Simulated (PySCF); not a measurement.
Computed vibrations of La(CH3)3

La(CH3)3 (singlet). PySCF 2.14.0, RKS B3LYP, La lcecp-1-SVP with ECP46, C def2-SVP, H def2-SVP; non-relativistic Hamiltonian with scalar-relativistic core potentials where named; density fitting; no spin-orbit coupling. Central differences of gradients.

```xyz
13

La    0.0000    0.0000    0.0000
C     2.5356   -0.0248    0.0000
H     2.9515    0.5127   -0.8801
H     2.9515    0.5127    0.8801
H     3.0133   -1.0255    0.0000
C    -1.2463    2.2083    0.0000
H    -1.9197    2.2997   -0.8801
H    -1.9197    2.2997    0.8801
H    -0.6186    3.1224    0.0000
C    -1.2892   -2.1835    0.0000
H    -1.0318   -2.8124   -0.8801
H    -1.0318   -2.8124    0.8801
H    -2.3948   -2.0969    0.0000
```

Run from Python with OMP_NUM_THREADS=2. Where DIIS fails, smearing, a level shift and second-order steps follow.
It took 81 s on 2 threads of AMD EPYC 9R45 96-Core Processor (Zen 5), on a shared host.

Question: What are the harmonic wavenumbers and infrared intensities?

Answer: Modes are labelled in C3h; negative numbers are unstable modes, those under 60 cm⁻¹ near the noise; a finer grid moves soft modes by up to 10 cm⁻¹.
```tsv
cm⁻¹	km/mol	symmetry
-113	–	a''
-47	–	e''
-47	–	e''
-39	–	a''
96	1.1	e'
96	1.1	e'
263	85.3	a''
285	0.0	e''
285	0.0	e''
321	0.0	a'
363	88.6	e'
363	88.6	e'
392	0.0	a'
474	77.1	e'
474	77.1	e'
1141	4.6	e'
1141	4.6	e'
1145	0.0	a'
1409	2.9	e'
1409	2.9	e'
1409	0.0	a'
1413	2.6	a''
1415	0.0	e''
1415	0.0	e''
2942	24.9	e'
2942	24.9	e'
2944	0.0	a'
3006	0.0	e''
3006	0.0	e''
3008	139.5	a''
3034	0.0	a'
3036	48.5	e'
3036	48.5	e'
```

Question: Is this a minimum?

Answer: No: 4 unstable; the lowest moves the atoms so:
```
La   0.00  0.00 -0.05
C    0.00  0.00  0.18
H   -0.06 -0.25 -0.01
H    0.06  0.25 -0.01
H    0.00  0.00  0.41
C    0.00  0.00  0.18
H    0.25  0.07 -0.01
H   -0.25 -0.07 -0.01
H    0.00  0.00  0.41
C    0.00  0.00  0.18
H   -0.18  0.18 -0.01
H    0.18 -0.18 -0.01
H    0.00  0.00  0.41
```
